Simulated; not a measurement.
All-electron atom: Nd IV in [Xe] 4f3. Method: scalar-relativistic Kohn-Sham, BLYP, spin-unpolarised, spherical densities, finite nucleus; Fermi nuclear charge, rms radius 4.9123 fm; computed with a radial shooting solver on a logarithmic mesh with Libxc functionals.

Radial electron density D(r) = 4 pi r^2 rho(r):

r (bohr),D(r) (e/bohr)
0.002549,14.16
0.003372,21.21
0.004426,30.46
0.005857,42.43
0.007749,55.96
0.01025,68.80
0.01346,77.34
0.01781,79.05
0.02356,74.18
0.03093,69.82
0.04092,75.62
0.05414,92.82
0.07164,104.6
0.09403,95.02
0.1244,78.40
0.1646,83.37
0.2178,90.04
0.2859,63.82
0.3783,35.83
0.5005,38.80
0.6622,36.83
0.8692,20.61
1.15,11.30
1.522,8.037
1.997,3.996
2.643,0.9962
3.497,0.1114
4.627,0.004495

D(r) has 4 maxima, at r = 0.0164, 0.0728, 0.204, 0.564 bohr, and minima at 0.0317, 0.135, 0.410 bohr, inside which lie 1.96, 11.16, 29.04 electrons.

Time and hardware: the run behind this took 0.16 s on one thread (processor not recorded).
